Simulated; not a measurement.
The numbers below are computed, except where a source is named.
These are the eigenvalues of the occupied orbitals of an atom or ion with whole-number occupations (hartree). Code: a radial shooting solver on a logarithmic mesh with Libxc functionals. Model: scalar-relativistic Kohn-Sham, r2SCAN, spin-polarised, spherical densities, finite nucleus; meta-GGA in the generalised Kohn-Sham scheme; Fermi nuclear charge, rms radius of each element as measured or else 0.836 A^(1/3) + 0.57 fm.

1s: -3940.574
2s: -732.1771
2p: -615.7300
3s: -186.2160
3p: -153.4772
3d: -123.4784
4s: -49.67412
4p: -38.92137
4d: -27.52355
4f: -15.28365
5s: -13.86155
5p: -10.60535
5d: -6.99236
6s: -5.15849

Which element is it, and in what charge state? The configuration may be excited. Open shells, if any, are filled with parallel spins first.

Answer. Z = 89, actinium, charge +9: Ac9+ in [Hg]. The list shows which subshells hold electrons but not how many an open one holds; the 1s level, -3940.6 hartree, gives Z - s = 88.8 by -(Z - s)^2/2, which with screening and relativity narrows Z to a few neighbours, and the depths of the outer levels then fix element, charge and occupations together.

Timing: the calculation behind this took 0.24 s of wall time on one thread (processor not recorded).
